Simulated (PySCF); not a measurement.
C2H8GaNO2

The system: C2H8GaNO2, a small molecule; neutral, singlet. The structure, one conformer, was relaxed in the gas phase by PBE0-D3(BJ)/def2-SVP. No frequency run checks that it is a minimum.

SMILES: C[N](C)[Ga]([OH])[OH]

```tsv
atom	x (Å)	y (Å)	z (Å)
O1	-0.501	-0.806	2.594
Ga2	-0.716	-0.883	0.831
O3	-1.854	-2.095	0.188
N4	0.226	0.276	-0.195
C5	0.155	0.314	-1.629
C6	1.120	1.242	0.390
H7	-1.018	-1.468	3.062
H8	-1.936	-2.104	-0.770
H9	1.141	0.127	-2.101
H10	-0.200	1.296	-2.004
H11	-0.539	-0.450	-2.012
H12	2.158	1.119	0.019
H13	1.143	1.139	1.484
H14	0.815	2.282	0.157
```

Shieldings: GIAO PBE0/pcSseg-1. Shifts are against computed references at the same level: C TMS (σ 184.4 ppm), H TMS (σ 31.27 ppm). Core levels by delta-SCF with SCAN, pcX-2 on the ionised atom and pcseg-1 elsewhere, spin-free X2C; from the vacuum level, for chosen atoms.

(1) Give the shieldings and core levels atom by atom.

(2) By CAM-B3LYP/def2-SVPD (TDDFT singlets, Tamm-Dancoff triplets, ionisation by delta-SCF), where does absorption start, and what does vertical ionisation take?

Results:

(1) 
```json
{"atoms": "O1", "bonded to": "1 Ga + 1 H", "σ (ppm)": "320.1", "δ (ppm)": "-", "core level (eV)": "1s 537.78"}
{"atoms": "Ga2", "bonded to": "1 N + 2 O", "σ (ppm)": "1438.7", "δ (ppm)": "-", "core level (eV)": "-"}
{"atoms": "O3", "bonded to": "1 Ga + 1 H", "σ (ppm)": "314.2", "δ (ppm)": "-", "core level (eV)": "1s 537.78"}
{"atoms": "N4", "bonded to": "2 C + 1 Ga", "σ (ppm)": "225.4", "δ (ppm)": "-", "core level (eV)": "1s 404.26"}
{"atoms": "C5", "bonded to": "1 N + 3 H", "σ (ppm)": "142.3", "δ (ppm)": "42.2", "core level (eV)": "1s 291.63"}
{"atoms": "C6", "bonded to": "1 N + 3 H", "σ (ppm)": "142.4", "δ (ppm)": "42.1", "core level (eV)": "1s 291.41"}
{"atoms": "H7", "bonded to": "1 O", "σ (ppm)": "30.16", "δ (ppm)": "1.11", "core level (eV)": "-"}
{"atoms": "H8", "bonded to": "1 O", "σ (ppm)": "29.82", "δ (ppm)": "1.45", "core level (eV)": "-"}
{"atoms": "H9 H10 H11", "bonded to": "1 C", "σ (ppm)": "28.66", "δ (ppm)": "2.61", "core level (eV)": "-"}
{"atoms": "H12 H13 H14", "bonded to": "1 C", "σ (ppm)": "28.45", "δ (ppm)": "2.82", "core level (eV)": "-"}
```

Values are those of this one static structure, with the three H of a rotating XH3 group averaged; atoms that internal rotation interchanges would show their mean in an NMR spectrum.

(2) The lowest singlet lies at 4.76 eV (f 0.002), the strongest of the first 6 at 6.19 eV (f 0.125), the lowest triplet at 4.47 eV; vertical ionisation takes 8.50 eV.

Shieldings and excitations lack spin-orbit coupling, which matters at and next to atoms heavier than Zn.

Cost: 3 timed runs behind this (inputs of 14 atoms) took 41 s to 3.2 min of wall time each, on one thread of Arm Neoverse N1. Of these: PBE0/pcSseg-1 NMR shielding, 41 s; TDDFT CAM-B3LYP/def2-SVPD, 3.2 min. The times give a sense of scale, and aren't a controlled comparison. The hosts were shared with other jobs, which can slow a run.
